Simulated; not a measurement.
Values are calculated unless marked as measured or tabulated.
Task: The mean radii <r> (bohr) of the occupied orbitals of an atom or ion are listed with their occupations. Level of theory: Dirac Kohn-Sham, LDA (Slater exchange, Perdew-Zunger correlation), spin-unpolarised, spherical densities, point nucleus (a radial shooting solver on a logarithmic mesh with Libxc functionals).

| orbital | occ. | <r> |
|---|---|---|
| 1s1/2 | 2 | 0.01300 |
| 2s1/2 | 2 | 0.05374 |
| 2p1/2 | 2 | 0.04333 |
| 2p3/2 | 4 | 0.05399 |
| 3s1/2 | 2 | 0.1402 |
| 3p1/2 | 2 | 0.1314 |
| 3p3/2 | 4 | 0.1506 |
| 3d3/2 | 4 | 0.1296 |
| 3d5/2 | 6 | 0.1351 |
| 4s1/2 | 2 | 0.3038 |
| 4p1/2 | 2 | 0.3016 |
| 4p3/2 | 4 | 0.3391 |
| 4d3/2 | 4 | 0.3343 |
| 4d5/2 | 6 | 0.3454 |
| 4f5/2 | 6 | 0.3314 |
| 4f7/2 | 8 | 0.3368 |
| 5s1/2 | 2 | 0.6261 |
| 5p1/2 | 2 | 0.6488 |
| 5p3/2 | 4 | 0.7291 |
| 5d3/2 | 4 | 0.8090 |
| 5d5/2 | 6 | 0.8372 |
| 6s1/2 | 2 | 1.387 |
| 6p1/2 | 2 | 1.557 |
| 6p3/2 | 4 | 1.827 |
| 7s1/2 | 2 | 4.026 |
| 5f5/2 | 3 | 1.340 |
| 5f7/2 | 4 | 1.408 |

Name the element and its charge. Open shells, if any, are shared by 2j + 1.

Result: Z = 95, americium, charge 0: Am in [Rn] 5f7 7s2. The 1s radius gives Z: for a bare nucleus <r> = (2 gamma + 1)/(2Z) with gamma = sqrt(1 - (Z/c)^2), 0.01285 bohr for Z = 95, and screening makes it slightly larger (0.01300 here). The occupations add up to 95, and the charge is Z minus that.

Cost: the run behind this took 0.2 s on one thread (processor not recorded).
